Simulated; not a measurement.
Reactions of C2H9FSi2, SMILES `CC[SiH2][SiH2]F`.

Gas-phase electronic energies from the program, PBE0-D4/def2-TZVP geometries. CBS: MP2 limit from def2 TZ/QZ plus the TZ coupled-cluster correction, frozen cores. This one scheme is used for every species. Functionals use def2-TZVPP. For Se outer-core shells are correlated without core-valence functions, which leaves a few kJ/mol of doubt a bond. Scalar relativity is left out up to krypton. One conformer a species, not always the lowest.

| reaction | CCSD(T)/CBS(def2) (kJ/mol) |
| --- | --- |
| `CC[SiH2][SiH2]F` + HCl → `F[SiH2][SiH2]Cl` + ethane | -99 |
| `CC[SiH2][SiH2]F` + `OCF` → `FCO[SiH2]F` + `CC[SiH3]` | -113 |
| `CC[SiH2][SiH2]F` + PH₃ → `CC[SiH2]P` + `F[SiH3]` | -30 |
| `CC[SiH2][SiH2]F` + H₂Se → `CC[SiH2][SeH]` + `F[SiH3]` | ? |
| `CC[SiH2][SiH2]F` → `F[SiH2][SiH3]` + ethylene | 136 |
| `CC[SiH2][SiH2]F` + `BO` → `OB[SiH2][SiH2]F` + ethane | 1 |
| `CC[SiH2][SiH2]F` + CH₃OH → `CO[SiH2]F` + `CC[SiH3]` | ? |
| `CC[SiH2][SiH2]F` + `O[SiH2][SiH2]O[SiH3]` → `O[SiH2][SiH2][SiH2]F` + `CC[SiH2]O[SiH3]` | -26 |
| `CC[SiH2][SiH2]F` + `S[SiH2]Cl` → `F[SiH2]S[SiH2]Cl` + `CC[SiH3]` | ? |
| `CC[SiH2][SiH2]F` + H₂ → `CC[SiH2][SiH3]` + H–F | 97 |

Problem. Fill in the missing values. (Best estimate.)

Solution. Computed: `CC[SiH2][SiH2]F` + H₂Se → `CC[SiH2][SeH]` + `F[SiH3]`: -76.8 kJ/mol; `CC[SiH2][SiH2]F` + CH₃OH → `CO[SiH2]F` + `CC[SiH3]`: -123.3 kJ/mol; `CC[SiH2][SiH2]F` + `S[SiH2]Cl` → `F[SiH2]S[SiH2]Cl` + `CC[SiH3]`: -80.0 kJ/mol.

Largest T1 diagnostic: 0.014, for `OB[SiH2][SiH2]F`.

Wall-clock times of runs on species here (2 to 15 atoms): PBE0-D4/def2-TZVPP single point (26 runs), 0.05 to 7 s each on 2 to 4 threads, plus one NVIDIA H100 GPU for one of the runs; PBE0-D4/def2-TZVP vibrational analysis (19 runs), 0.15 s to 4 min each on 2 to 4 threads. They ran on various AMD EPYC and Arm Neoverse processors (where recorded). Some hosts and some GPUs were shared, so the times are rough. The program was a development build.
